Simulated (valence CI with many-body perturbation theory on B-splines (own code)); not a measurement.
Values are calculated unless marked as measured or tabulated.
**Cm13+: what each term of the Hamiltonian does**

Method: configuration interaction combined with many-body perturbation theory (CI+MBPT): five valence electrons over a frozen Dirac-Fock core [Xe] 4f14 5d10, a basis of 7 s, 7 p, 7 d, 7 f, 4 g, 2 h functions for each j, with the one-electron correlation potential Σ1, the two-electron term Σ2, the three-electron term Σ3, Breit, model QED; selected CI, second order for the rest, scaled by the run's own slope (own B-spline code, finite nucleus).

No measured levels were compared; by estimate terms of the open shell hold to a few per cent of their energy, and close levels can change places; configurations with another count of f electrons can be misplaced by thousands of cm⁻¹. Core correlation moves these levels by up to 31000 cm⁻¹, and in measured spectra 5 to 20 % of such shifts remained as error; rates that hang on mixing are uncertain with them. Among the levels kept, up to 910 cm⁻¹ of a level comes from second order outside the variational space, and about a tenth of that is noise between levels of different J, which matters for small intervals. Only levels of the ground parity were solved; by the run's estimate the other parity begins above the list, which can be wrong where configurations are misplaced.

Each rung adds one term. CI alone is the Dirac-Coulomb CI over the frozen core; QED comes last and gives the full result, which names the levels. Energies are above (5f5/2 6s^2 6p1/2^2) J=5/2 on the same rung, in cm⁻¹. A blank means that the level has no clear partner on that rung.

Levels are named by their leading jj configuration (3d3/2^4 stands for four electrons in 3d with j = 3/2), which in mixed levels can hold well under half, so a name can repeat and another be missing. Letters in brackets count levels of one name in rising energy.

```
                              Level  CI alone
         (5f7/2 6s^2 6p1/2^2) J=7/2     18877
         (5f5/2^2 6s^2 6p1/2) J=9/2     84132
         (5f5/2^2 6s^2 6p1/2) J=5/2     96511
         (5f5/2^2 6s^2 6p1/2) J=7/2     97744
(5f5/2 5f7/2 6s^2 6p1/2) J=11/2 [a]    103773
 (5f5/2 5f7/2 6s^2 6p1/2) J=9/2 [a]    104554
 (5f5/2 5f7/2 6s^2 6p1/2) J=7/2 [a]    106010
 (5f5/2 5f7/2 6s^2 6p1/2) J=5/2 [a]    108938
 (5f5/2 5f7/2 6s^2 6p1/2) J=9/2 [b]    112693
 (5f5/2 5f7/2 6s^2 6p1/2) J=7/2 [b]    117704
        (5f7/2^2 6s^2 6p1/2) J=11/2    118232
    (5f5/2 5f7/2 6s^2 6p1/2) J=13/2    118245
         (5f5/2^2 6s^2 6p1/2) J=1/2    122589
 (5f5/2 5f7/2 6s^2 6p1/2) J=3/2 [a]    121802
     (5f5/2 5f7/2 6s^2 6p1/2) J=1/2    126484
 (5f5/2 5f7/2 6s^2 6p1/2) J=5/2 [b]    125983
```

Task: What do these energies become with core correlation, Breit and QED?

Result: (5f7/2 6s^2 6p1/2^2) J=7/2 19524 (+647); (5f5/2^2 6s^2 6p1/2) J=9/2 67780 (-16352); (5f5/2^2 6s^2 6p1/2) J=5/2 79901 (-16609); (5f5/2^2 6s^2 6p1/2) J=7/2 81123 (-16622); (5f5/2 5f7/2 6s^2 6p1/2) J=11/2 [a] 87827 (-15946); (5f5/2 5f7/2 6s^2 6p1/2) J=9/2 [a] 88554 (-16000); (5f5/2 5f7/2 6s^2 6p1/2) J=7/2 [a] 90519 (-15491); (5f5/2 5f7/2 6s^2 6p1/2) J=5/2 [a] 93057 (-15881); (5f5/2 5f7/2 6s^2 6p1/2) J=9/2 [b] 97113 (-15580); (5f5/2 5f7/2 6s^2 6p1/2) J=7/2 [b] 101953 (-15752); (5f7/2^2 6s^2 6p1/2) J=11/2 102080 (-16153); (5f5/2 5f7/2 6s^2 6p1/2) J=13/2 102111 (-16133); (5f5/2^2 6s^2 6p1/2) J=1/2 105435 (-17154); (5f5/2 5f7/2 6s^2 6p1/2) J=3/2 [a] 106997 (-14805); (5f5/2 5f7/2 6s^2 6p1/2) J=1/2 109480 (-17004); (5f5/2 5f7/2 6s^2 6p1/2) J=5/2 [b] 110188 (-15795).

Task: How does the ionisation energy move along the ladder, and which term matters most?

Result: CI alone 219.93, + Σ1 222.09, + Σ2 223.55, + Σ3 223.55, + Breit 223.67, + QED 223.73 eV. The largest step is Σ1, 2.17 eV. NIST lists 235 ± 12 eV (theoretical).

The run behind this took 14 min on one thread of Intel Xeon at 2.3 GHz. The host was shared with other jobs, which can slow a run.
